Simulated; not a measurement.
Initial-state core-level shifts of the curium ion Cm+ when its valence configuration changes from [Rn] 5f7 7s2. Calculated with a radial shooting solver on a logarithmic mesh with Libxc functionals: scalar-relativistic Kohn-Sham, r2SCAN, spin-unpolarised, spherical densities, finite nucleus; meta-GGA in the generalised Kohn-Sham scheme; Fermi nuclear charge, rms radius 5.8153 fm. Shifts are changes of the shell-averaged eigenvalues in eV (positive: less bound); the change of the density at the nucleus, which sets a Mossbauer isomer shift, is in e/bohr^3, on a base of 9.647e+06.

| valence | 1s | 3s | 4s | 5p | density at nucleus |
|---|---|---|---|---|---|
| 5f6 7s2 7p1 | -8.527 | -9.179 | -9.119 | -8.788 | +240.9 |
| 5f9 | +11.229 | +12.164 | +12.140 | +11.877 | -738.0 |
| 5f7 6d0.5 7s1.5 | +0.699 | +0.714 | +0.712 | +0.717 | -151.0 |
| 5f6 6d1 7s2 | -5.325 | -5.948 | -5.898 | -5.576 | +188.6 |
| 5f5 6d2 7s2 | -10.907 | -12.246 | -12.118 | -11.357 | +388.7 |
| 5f7 6d1 7s1 | +1.361 | +1.389 | +1.386 | +1.398 | -290.1 |
| 5f7 6d2 | +2.610 | +2.667 | +2.662 | +2.687 | -552.3 |
| 5f7 6d1 7p1 | -0.175 | -0.124 | -0.129 | -0.123 | -545.9 |
| 5f7 7s1.5 7p0.5 | -0.803 | -0.793 | -0.794 | -0.795 | -137.5 |

Run times: 10 timed runs behind this needed 0.18 to 0.23 s of wall time each (median 0.21 s), on one thread (processor not recorded).
